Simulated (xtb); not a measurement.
Intended: C6H10O, charge +1, doublet, geometry from GFN2-xTB (a state made from the parent by changing its charge; the spin is typed, not shown lowest), atoms displaced at random by about 0.06 Å a coordinate, xtb with GFN2-xTB.

xtb was given this input:
```
$ xtb mol.xyz --gfn 2 --chrg 1 --uhf 1 --ohess --alpb tfh --json

# file mol.xyz
17

O      2.24221836     0.43101600    -0.04132036
C      1.08699237     0.18864378     0.15411692
C      0.08581487     1.36785375     0.14434319
C     -1.23356540     0.91489276    -0.56356434
C     -1.66904173    -0.32076356    -0.15318293
C     -0.72228104    -1.40140237    -0.34808331
C      0.53413132    -1.20585764     0.47123881
H     -0.12312278     1.42985679     1.29130353
H      0.65087705     2.13790655    -0.03866403
H     -1.87722782     1.87715856    -0.39160140
H     -0.95716445     1.04037843    -1.63411626
H     -2.68859255    -0.52793364    -0.69898113
H     -2.08990620    -0.30001794     0.96822798
H     -1.21907283    -2.31322854     0.06969489
H     -0.36287604    -1.49331286    -1.46269767
H      1.31019630    -1.83889243     0.26272125
H      0.30155329    -1.15021883     1.59313365
```

It wrote (shortened):

```
   ID    Z sym.   atoms
    1    8 O      1
    2    6 C      2-7
    3    1 H      8-17

           -------------------------------------------------
          |                Calculation Setup                |
           -------------------------------------------------

########################################################################
[ERROR] Program stopped due to fatal error
-2- Could not setup defaults
-1- solv_model_loadInternalParam: solvent: 'tfh' is not parametrized
########################################################################
```

Q: What went wrong, and how is it mended?

A: The solvent name is misspelt. The program stops before any SCF cycle: `-1- solv_model_loadInternalParam: solvent: 'tfh' is not parametrized`. Mend: a solvent from the ALPB list, or none as in the mended run.
```diff
-$ xtb mol.xyz --gfn 2 --chrg 1 --uhf 1 --ohess --alpb tfh --json
+$ xtb mol.xyz --gfn 2 --chrg 1 --uhf 1 --ohess --json
```
The mended run converges to -21.52175 Eh.
